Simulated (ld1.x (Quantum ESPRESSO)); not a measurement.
Pseudopotential generation for Ho (Z = 67): RRKJ, LDA (PZ), scalar-relativistic.

ld1.x (Quantum ESPRESSO) 7.5 was run on this input:

```
&input
   title='Ho', zed=67., rel=1, dft='PZ', iswitch=3,
   config='[Xe] 4f10 5d1 6s1 6p1',
   nld=3, rlderiv=2.50, eminld=-6.0, emaxld=5.0, deld=0.02
 /
 &inputp
   pseudotype=2, tm=.false., lloc=0,
   nlcc=.true., rcore=1.15,
   file_pseudopw='Ho.UPF', file_wfcaegen='ae.wfc', file_wfcncgen='nc.wfc', file_beta='beta', file_chi='chi'
 /
3
5P  2  1   6.00   0.00  1.45  1.45  0.0
5D  3  2   1.00   0.00  2.30  2.30  0.0
5S  1  0   2.00   0.00  2.05  2.05  0.0
 &test
   configts(1)='5s2 5p6 5d1 6s1 6p1'
 /
```

Command:

```bash
ld1.x < Ho.in > Ho.out
```

Resulting log (shortened: banner, matrices, multipoles, cross overlaps and the repeated all-electron block are left out):

```
[... start of the log left out ...]
     s(3S/3S) =  1.000000  <r> =   0.2301  <r2> =    0.0605  r(max) =   0.2113
     s(3P/3P) =  1.000000  <r> =   0.2291  <r2> =    0.0608  r(max) =   0.2086
     s(4S/4S) =  1.000000  <r> =   0.5186  <r2> =    0.3037  r(max) =   0.4821
     s(4P/4P) =  1.000000  <r> =   0.5496  <r2> =    0.3437  r(max) =   0.5068
     s(3D/3D) =  1.000000  <r> =   0.2080  <r2> =    0.0508  r(max) =   0.1687
     s(5S/5S) =  1.000000  <r> =   1.2574  <r2> =    1.7805  r(max) =   1.1278
     s(5P/5P) =  1.000000  <r> =   1.4832  <r2> =    2.5042  r(max) =   1.2780
     s(4D/4D) =  1.000000  <r> =   0.5947  <r2> =    0.4106  r(max) =   0.5196
     s(4F/4F) =  1.000000  <r> =   0.7951  <r2> =    0.8360  r(max) =   0.5196
     s(5D/5D) =  1.000000  <r> =   2.6861  <r2> =    8.9079  r(max) =   1.8829
     s(6S/6S) =  1.000000  <r> =   3.7090  <r2> =   15.6446  r(max) =   3.1434
     s(6P/6P) =  1.000000  <r> =   5.2198  <r2> =   31.3093  r(max) =   4.2965

     ------------------------ End of All-electron run ------------------------

     --------------------- Generating NC pseudopotential ---------------------

      Generating local pot.: lloc=0, matching radius rcloc =   2.0500

      Computing core charge for nlcc:

       r > 1.16 : true rho core
       r < 1.16 : rho core = a sin(br)/r    a=  10.47  b=   2.29

      Integrated core pseudo-charge :   9.44

      Wfc   5P  rcut= 1.448  Estimated cut-off energy=       83.95 Ry
     l=   1 Node at 0.30737320
      This function has    1 nodes for 0 < r <    1.448

 %%%%%%%%%%%%%%%%%%%%%%%%%%%%%%%%%%%%%%%%%%%%%%%%%%%%%%%%%%%%%%%%%%%%%%%%%%%%%%
     Error in routine compute_phi (1):
     phi has nodes before r_c
 %%%%%%%%%%%%%%%%%%%%%%%%%%%%%%%%%%%%%%%%%%%%%%%%%%%%%%%%%%%%%%%%%%%%%%%%%%%%%%

     stopping ...
```

The run stopped because the RRKJ expansion in Bessel functions gave a pseudo-wave with a node inside its radius.

The run took about 0.12 s on one core of a shared server CPU.
